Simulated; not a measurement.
Species: Au4+. Configuration: [Kr] 4d10 4f14 5s2 5p5 5d7 5f1 (not the ground configuration).

All-electron calculation, Dirac Kohn-Sham, OLYP, spin-unpolarised, spherical densities, finite nucleus; open shells fill j = l - 1/2 first; Fermi nuclear charge, rms radius 5.4371 fm. Program: a radial shooting solver on a logarithmic mesh with Libxc functionals.

Energy parts (eV):
total: -518189.48
kinetic: 594903.14
electron-nucleus: -1300263.30
Hartree: 197239.66
exchange-correlation: -10068.98

Orbitals (lengths in bohr, moments of r in powers of bohr):
\begin{tabular}{lrrrr}
orbital & occ. & eigenvalue (eV) & <r^2> & <1/r> \\ \hline
1s1/2 & 2 & -80666.54 & 0.0003935 & 95.67 \\
2s1/2 & 2 & -14281.64 & 0.005939 & 23.52 \\
2p1/2 & 2 & -13703.06 & 0.004202 & 23.49 \\
2p3/2 & 4 & -11867.95 & 0.005389 & 19.14 \\
3s1/2 & 2 & -3419.534 & 0.03857 & 8.635 \\
3p1/2 & 2 & -3158.403 & 0.03515 & 8.551 \\
3p3/2 & 4 & -2753.264 & 0.04157 & 7.417 \\
3d3/2 & 4 & -2318.538 & 0.03186 & 7.318 \\
3d5/2 & 6 & -2231.328 & 0.03361 & 7.059 \\
4s1/2 & 2 & -791.1834 & 0.1870 & 3.655 \\
4p1/2 & 2 & -679.6035 & 0.1906 & 3.547 \\
4p3/2 & 4 & -582.2836 & 0.2233 & 3.153 \\
4d3/2 & 4 & -399.3599 & 0.2355 & 2.952 \\
4d5/2 & 6 & -381.1947 & 0.2471 & 2.861 \\
5s1/2 & 2 & -168.6268 & 0.9398 & 1.497 \\
4f5/2 & 6 & -146.1317 & 0.2927 & 2.491 \\
4f7/2 & 8 & -142.2796 & 0.3009 & 2.456 \\
5p1/2 & 2 & -131.7204 & 1.085 & 1.379 \\
5p3/2 & 3 & -114.2221 & 1.282 & 1.242 \\
5d3/2 & 4 & -62.4887 & 1.972 & 0.9900 \\
5d5/2 & 3 & -60.3007 & 2.076 & 0.9614 \\
6s1/2 & 0 & -47.5171 & 4.911 & 0.6202 \\
6p1/2 & 0 & -37.9269 & 6.307 & 0.5433 \\
6p3/2 & 0 & -34.9777 & 7.307 & 0.4998 \\
5f5/2 & 1 & -20.3829 & 9.331 & 0.4418 \\
5f7/2 & 0 & -20.2977 & 9.470 & 0.4378 \\
\end{tabular}

The highest occupied level is 5f5/2 at -20.383 eV. The configuration is held as typed, so some empty levels lie below it. The electron density at the nucleus is 2.144e+06 e/bohr^3.

Time and hardware: the calculation behind this needed 0.23 s of wall time on one thread (processor not recorded).
